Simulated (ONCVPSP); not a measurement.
# Building the ONCV potential for francium (BLYP, scalar-relativistic).

francium, optimised norm-conserving Vanderbilt (ONCV), made with ONCVPSP 4.0.1 (BLYP, scalar-relativistic). Core [Rn], reference 6d0.5 7s0.5. Waves: 7s: rc 3.40 bohr, ncon 4, nbas 8, qcut 1.6 1/bohr, 2 projectors, debl 2.5 Ha; p scattering state at 0.03 Ha: rc 3.15 bohr, ncon 4, nbas 7, qcut 3.2 1/bohr, 1 projector; 6d: rc 4.00 bohr, ncon 3, nbas 7, qcut 2.8 1/bohr, 2 projectors, debl 0.5 Ha. Local part: polynomial inside 2.00 bohr (lpopt 5, dvloc0 -1 Ha). Core correction: Teter function, fcfact 4.75, rcfact 1.6.

All-electron outer shells of the reference configuration (BLYP, scalar-relativistic, ld1.x):

| shell | level (eV) | outermost node (bohr) | outermost maximum (bohr) |
| --- | --- | --- | --- |
| 6p | -12.33 | 1.01 | 1.93 |
| 7s | -2.35 | 2.12 | 4.47 |
| 6d | -0.38 | 1.29 | 4.36 |

Problem. Is a potential produced?

Solution. No. ONCVPSP 4.0.1 stopped with "optimize: ERROR ps0norm > uunorm, code will stop": the continuity conditions at rc already need more norm inside rc than the all-electron wave has, so norm conservation cannot be met. It happened in the s channel.

The ONCVPSP run behind this lasted 0.48 s of wall time on one thread (processor not recorded).
